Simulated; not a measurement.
Input (wB97X/def2-TZVPD):

Input:
```yaml
crystal:
  periodic: [false, false, false]
  atoms:
    - {symbol: Ge, position_ang: [0.00040522, -0.00202303, 0.78345312]}
    - {symbol: Cl, position_ang: [1.18921371, 1.36574987, -0.73446121]}
    - {symbol: Cl, position_ang: [-1.18997648, -1.36194181, -0.74027408]}
basis:
  gaussian:
    orbitals: def2-TZVPD
hamiltonian:
  xc: {name: wB97X}
```

Output:

```
Functional definition: wB97X
integrals: 0.11 GiB planned
992 factors; their error is unknown
integrals: 0.14 GiB planned
185 factors; integrals over basis functions are off by at most 2.0e-4 eV
mean field: 0.81 GiB planned
mean field evaluation 1: about -81564.6827 eV, gradient 2.9e1 eV
mean field evaluation 2: about -81564.8836 eV, gradient 3.5e1 eV
mean field evaluation 4: about -81567.0844 eV, gradient 1.1e0 eV
mean field evaluation 8: about -81567.2666 eV, gradient 1.2e-1 eV
mean field evaluation 16: about -81567.2667 eV, gradient 4.3e-5 eV
mean field -81567.26668613 eV, -2997.5417624361 hartree, gradient 4.3e-5 eV, S^2 0.000000; 0 other end points of the search recorded, 0 dependent functions left out
reference -81567.26663571 eV, -2997.5417605831 hartree; 33, 33 occupied and 113, 113 virtual orbitals, 992 factors
Total energy: -81567.26663571 eV, -2997.5417605831 hartree
```
